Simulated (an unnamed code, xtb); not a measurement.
Relative energy of two structures of CHBGaP

We compare I, a triplet given by its coordinates, with II, a singlet given by its coordinates. Both are isolated molecules in the gas phase, relaxed with B3LYP/6-31G*.

I (Å):

```yaml
atoms:
  - { symbol: C, position_ang: [-0.0352, 0.5696, -1.2886] }
  - { symbol: B, position_ang: [1.2314, 0.1655, -1.6664] }
  - { symbol: Ga, position_ang: [0.1776, -0.9145, 0.4635] }
  - { symbol: P, position_ang: [-1.5563, 0.9934, -0.7561] }
  - { symbol: H, position_ang: [2.3037, -0.1416, -2.0310] }
```

Close contacts (Å): C1–B2 1.38, C1–Ga3 2.31, C1–P4 1.67, B2–Ga3 2.61, Ga3–P4 2.85, B2–H5 1.17.

II (Å):

```tsv
atom	x (Å)	y (Å)	z (Å)
C	0.4494	-0.4277	-0.9146
B	0.3062	0.6643	-1.8782
Ga	0.6895	-1.7368	0.6365
P	0.6203	1.1681	-0.1213
H	0.1219	1.0264	-2.9893
```

Close contacts (Å): C1–B2 1.46, C1–Ga3 2.04, C1–P4 1.79, B2–P4 1.85, B2–H5 1.18.

Problem. Estimate E(II) − E(I) at the level CCSD(T)/def2-TZVP.

Solution. Calculated at CCSD(T)/def2-TZVP: E(II) − E(I) = −19.9 kcal/mol, so structure II lies lower.

The same difference at several levels:

```
            level      geometry  E(II) − E(I) (kcal/mol)  departure from the last row (kcal/mol)  job, with rough time for the two
     B3LYP/6-31G*  B3LYP/6-31G*                     −15.2                                    +4.7             optimisation, 3.7 min
     HF/def2-TZVP  B3LYP/6-31G*                      −4.9                                   +15.0           part of the CCSD(T) run
    MP2/def2-TZVP  B3LYP/6-31G*                     −28.0                                    −8.0           part of the CCSD(T) run
CCSD(T)/def2-TZVP  B3LYP/6-31G*                     −19.9                                                     single point, 4.5 min
```

None of the levels shown reverses the order. The largest departure from CCSD(T)/def2-TZVP is that of HF/def2-TZVP, 15.0 kcal/mol. Levels run at GFN2-xTB geometries aren't shown. The triplet state of I needn't be its ground state.

With harmonic frequencies from B3LYP/6-31G* (ideal gas, rigid rotor, one conformer each, 298.15 K, 1 atm): the zero-point term adds +0.6 kcal/mol; ΔH is −19.6 and ΔG −18.5 kcal/mol.

Open shells are spin-unrestricted, with notable spin contamination under HF/def2-TZVP, MP2/def2-TZVP, CCSD(T)/def2-TZVP. The correlated steps freeze 16 core orbitals; the filled d shell of Ga is correlated, in a basis made for valence electrons. ΔG holds the spin degeneracy. Codes used: unnamed code; the last row on 1 thread of Intel(R) Xeon(R) Processor @ 2.50GHz (Skylake/Cascade Lake) on a shared host.

Run times: on one thread of Intel Xeon at 2.5 GHz (Skylake/Cascade Lake). The machines were shared, so the times are rough. The unnamed code was a development build.
